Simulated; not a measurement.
Question: The mean radii <r> (bohr) of the occupied orbitals of an atom or ion are listed with their occupations. Calculated with a radial shooting solver on a logarithmic mesh with Libxc functionals: Dirac Kohn-Sham, PBE, spin-unpolarised, spherical densities, point nucleus.

orbital  occ.      <r>
1s1/2       2  0.01409
2s1/2       2  0.05842
2p1/2       2  0.04745
2p3/2       4  0.05741
3s1/2       2   0.1520
3p1/2       2   0.1430
3p3/2       4   0.1610
3d3/2       4   0.1390
3d5/2       6   0.1443
4s1/2       2   0.3314
4p1/2       2   0.3303
4p3/2       4   0.3663
4d3/2       4   0.3643
4d5/2       6   0.3752
4f5/2       6   0.3676
4f7/2       8   0.3731
5s1/2       2   0.6978
5p1/2       2   0.7285
5p3/2       4   0.8074
5d3/2       4   0.9124
5d5/2       6   0.9406
6s1/2       2    1.519
6p1/2       2    1.677
6p3/2       4    1.864

Name the element and its charge. Open shells, if any, fill j = l - 1/2 first.

Answer: Z = 90, thorium, charge +4: Th4+ in [Rn]. The 1s radius gives Z: for a bare nucleus <r> = (2 gamma + 1)/(2Z) with gamma = sqrt(1 - (Z/c)^2), 0.01393 bohr for Z = 90, and screening makes it slightly larger (0.01409 here). The occupations add up to 86, and the charge is Z minus that.

Run time: the calculation behind this took 0.25 s on one thread (processor not recorded).
